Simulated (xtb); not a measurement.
xtb input (GFN2-xTB):

```bash
xtb mol.xyz --gfn 2 --sp --chrg 1 --uhf 1
```
mol.xyz:
```
7

O     -1.07062083     0.45294967     0.28778807
C     -0.11330540    -0.51406056    -0.06751914
O      1.17599322     0.02511925    -0.22499623
H     -1.11990315     1.10353250    -0.42323741
H     -0.34489975    -0.98475515    -1.02619164
H     -0.14958005    -1.25867342     0.73152913
H      1.45123623     0.39970806     0.62068013
```

End of the output:

```
         :::::::::::::::::::::::::::::::::::::::::::::::::::::
         ::                     SUMMARY                     ::
         :::::::::::::::::::::::::::::::::::::::::::::::::::::
         :: total energy             -11.723203440053 Eh    ::
         :: gradient norm              0.096864115469 Eh/a0 ::
         :: HOMO-LUMO gap             13.390706368888 eV    ::
         ::.................................................::
         :: SCC energy               -11.802930816472 Eh    ::
         :: -> isotropic ES            0.145195431411 Eh    ::
         :: -> anisotropic ES         -0.001915842152 Eh    ::
         :: -> anisotropic XC         -0.000348539068 Eh    ::
         :: -> dispersion             -0.001289832554 Eh    ::
         :: repulsion energy           0.079727376419 Eh    ::
         :: add. restraining           0.000000000000 Eh    ::
         :: total charge               1.000000000013 e     ::
         :::::::::::::::::::::::::::::::::::::::::::::::::::::

           -------------------------------------------------
          |                Property Printout                |
           -------------------------------------------------

    * Orbital Energies and Occupations

         #    Occupation            Energy/Eh            Energy/eV
      -------------------------------------------------------------
         1        2.0000           -1.0025590             -27.2810
         2        2.0000           -0.9803669             -26.6771
         3        2.0000           -0.9157664             -24.9193
         4        2.0000           -0.8926810             -24.2911
         5        2.0000           -0.8408476             -22.8806
         6        2.0000           -0.8402093             -22.8633
         7        2.0000           -0.8154948             -22.1907
         8        2.0000           -0.7460712             -20.3016
         9        2.0000           -0.7324552             -19.9311
        10        1.0000           -0.7120126             -19.3749 (HOMO)
        11                         -0.2199132              -5.9841 (LUMO)
        12                         -0.2115401              -5.7563
        13                         -0.1219504              -3.3184
        14                         -0.1154602              -3.1418
        15                         -0.0843915              -2.2964
        16                          0.0017924               0.0488
Note: The following floating-point exceptions are signalling: IEEE_DENORMAL
normal termination of xtb
      -------------------------------------------------------------
                  HL-Gap            0.4920994 Eh           13.3907 eV
             Fermi-level           -0.5940984 Eh          -16.1662 eV

     #   Z          covCN         q      C6AA      α(0)
     1   8 O        1.655    -0.250    18.162     5.753
     2   6 C        3.549     0.185    18.525     6.293
     3   8 O        1.655    -0.250    18.162     5.753
     4   1 H        0.805     0.402     0.482     1.090
     5   1 H        0.924     0.256     0.854     1.445
     6   1 H        0.924     0.256     0.854     1.445
     7   1 H        0.805     0.402     0.482     1.090

 Mol. C6AA /au·bohr⁶  :        256.592032
 Mol. C8AA /au·bohr⁸  :       5257.775609
 Mol. α(0) /au        :         22.870407

Wiberg/Mayer (AO) data.
largest (>0.10) Wiberg bond orders for each atom

 ---------------------------------------------------------------------------
     #   Z sym  total        # sym  WBO       # sym  WBO       # sym  WBO
 ---------------------------------------------------------------------------
     1   8 O    2.272 --     2 C    1.151     4 H    0.814     3 O    0.206
     2   6 C    3.892 --     3 O    1.151     1 O    1.151     5 H    0.788
                             6 H    0.788
     3   8 O    2.272 --     2 C    1.151     7 H    0.814     1 O    0.206
     4   1 H    0.839 --     1 O    0.814
     5   1 H    0.921 --     2 C    0.788
     6   1 H    0.921 --     2 C    0.788
     7   1 H    0.839 --     3 O    0.814
 ---------------------------------------------------------------------------

Topologies differ in total number of bonds
Writing topology from bond orders to xtbtopo.mol

molecular dipole:
                 x           y           z       tot (Debye)
 q only:       -0.077      -0.351      -0.046
   full:       -0.052      -0.237      -0.031       0.621
molecular quadrupole (traceless):
                xx          xy          yy          xz          yz          zz
 q only:       -0.528      -0.018       1.881       4.067      -0.480      -1.353
  q+dip:       -2.475       0.282       2.292       5.736      -0.996       0.183
   full:       -2.032       0.168       2.256       5.767      -0.957      -0.224

           -------------------------------------------------
          | TOTAL ENERGY              -11.723203440053 Eh   |
          | GRADIENT NORM               0.096864115469 Eh/α |
          | HOMO-LUMO GAP              13.390706368888 eV   |
           -------------------------------------------------

------------------------------------------------------------------------
------------------------------------------------------------------------
 total:
 SCF:
```
